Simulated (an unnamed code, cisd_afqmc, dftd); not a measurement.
System: C2HF5, charge 0, singlet. C2HF5 (SMILES FC(F)(C(F)F)F).
B3LYP-D3(BJ)/def2-TZVP minimum from the unnamed code:
```xyz
8

F      1.2413    -1.2458     0.5159
C      0.9267    -0.1559    -0.2187
F      1.5556     0.9202     0.3036
C     -0.5940     0.0715    -0.1500
F     -1.0074     0.2544     1.1038
F     -0.9197     1.1510    -0.8742
F     -1.2304    -0.9898    -0.6643
H      1.2495    -0.3040    -1.2514
```

Quantity: enthalpy of formation at 298 K (by atomisation, with harmonic B3LYP-D3(BJ) thermal terms and the atoms' measured values of the G2/97 table; no spin-orbit terms), in kcal/mol. Open shells are spin-unrestricted; no spin-orbit coupling. Correlated methods leave the cores frozen. Rows without X2C or -DK are non-relativistic. AFQMC/CISD: phaseless, guided by CISD from CCSD amplitudes; bars are statistical, one sigma. Outlying blocks are dropped, and bars are widened where a walk drifts. Over all cases where full CI ran beside it in this data, AFQMC minus full CI had a median of +0.1 mEh and passed +0.4 mEh in a tenth of the cases. CBS(X,Y): correlation extrapolated as X^-3, Hartree-Fock from the larger set (Q,5: extrapolated as (X+1)exp(-9√X)). A bracket is a step between two methods taken in the basis named. The functionals are non-relativistic, so their misses hold any scalar relativity. '+ core + X2C': CCSD(T) terms for core correlation (cc-pwCVTZ) and scalar relativity (cc-pVTZ-DK). For partners of very few electrons the exact lower level stands in for a higher one.

Measured: -263.0 kcal/mol, -1100.4 kJ/mol (CRC Handbook, as tabulated in the package chemicals); atomic spin-orbit terms, which the calculations lack, would raise the computed values.

| level | program | enthalpy of formation at 298 K (kcal/mol) | error against that value |
|---|---|---|---|
| HF/cc-pVTZ | unnamed code | -14.2 | 248.8 |
| PBE-D3(BJ)/def2-TZVPD | unnamed code + dftd3 | -306.8 | -43.8 |
| PBE/def2-TZVPD | unnamed code | -304.1 | -41.1 |
| B3LYP-D3(BJ)/def2-TZVPD | unnamed code + dftd3 | -259.1 | 3.9 |
| PBE0-D3(BJ)/def2-TZVPD | unnamed code + dftd3 | -271.7 | -8.7 |
| PBE0-D4/def2-TZVPD | unnamed code + dftd4 | -272.0 | -9.0 |
| CAM-B3LYP-D4/def2-TZVPD | unnamed code + dftd4 | -272.6 | -9.6 |
| MP2/cc-pV5Z | unnamed code | -302.5 | -39.5 |
| CCSD/cc-pV5Z | unnamed code | -242.7 | 20.3 |
| CCSD/CBS(cc-pVQZ,cc-pV5Z) | unnamed code | -247.0 | 16.0 |
| CCSD(T)/CBS(cc-pVQZ,cc-pV5Z) | unnamed code | -267.5 | -4.5 |
| AFQMC/CISD/cc-pVTZ | cisd_afqmc | -246.0 ± 0.4 | 17.0 |
| CCSD(T)/CBS(cc-pVTZ,cc-pVQZ) + [AFQMC/CISD - CCSD(T)]/cc-pVTZ | unnamed code + cisd_afqmc | -268.6 ± 0.4 | -5.6 |
| CCSD(T)/CBS(cc-pVQZ,cc-pV5Z) + [AFQMC/CISD - CCSD(T)]/cc-pVTZ + core + X2C | unnamed code + cisd_afqmc | -269.7 ± 0.4 | -6.7 |

The highest level lies far from the tabulated value, which was not checked at its source: another state or conformer, missing terms or a fault of the table are possible.
